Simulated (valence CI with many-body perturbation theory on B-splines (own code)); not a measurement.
Bk⁸⁴⁺: key properties

Calculated by relativistic CI+MBPT: three valence electrons over a frozen Dirac-Fock core [Ne], radial functions for each j: 11 s, 11 p, 9 d, 7 f, 5 g, 2 h, 1 i, with the one-electron correlation potential Σ1 (screened to all orders), the two-electron term Σ2, the three-electron term Σ3, Breit, model QED; selected single and double excitations, second order for the rest (own B-spline code, finite nucleus).

The last digits are not significant, and no measured levels were compared; by estimate large intervals hold to a few tenths of a per cent, small ones and those within an open d or f shell to about a per cent.

Levels are named by their leading jj configuration (3d3/2^4 stands for four electrons in 3d with j = 3/2), which in mixed levels can hold well under half, so a name can repeat and another be missing.

Rates and lifetimes use the calculated energies. Strong lines usually hold to 10 to 20 %, long lifetimes can be off by a factor of two.

**Question.** What is the ground level?

**Answer.** (3s^2 3p1/2) J=1/2, composition 100 % 3s2 3p 2P°, g = 0.629.

**Question.** Among levels below 4078.0 eV, which E1 lines absorb most strongly from the ground level?

**Answer.** to (3s^2 3d3/2) J=3/2 at 0.7196 nm, f = 0.826; to (3s 3p1/2 3p3/2) J=1/2 at 0.7405 nm, f = 0.308; to (3s 3p1/2 3p3/2) J=3/2 at 0.7499 nm, f = 0.0866.

**Question.** How well does LS coupling describe the low levels?

**Answer.** Among the lowest 20 levels the leading LS term, summed over configurations, holds 60 % on average. For single configurations the figures are 56 % in LS and 93 % in jj coupling. Terms mix most in the J = 3/2 level at 1987.1 eV, where the leading one holds 36 %.

**Question.** What is the ionisation energy?

**Answer.** 13299 eV; NIST lists 13300 ± 200 eV (theoretical).

**Question.** What are the static dipole polarisabilities of the lowest levels?

**Answer.** (3s^2 3p1/2) J=1/2 0.000628 bohr³, of which the core gives 1.24e-05.

The run behind this needed 1.7 min (wall time) on one thread of Arm Neoverse V1. The host was shared, so the time is rough.
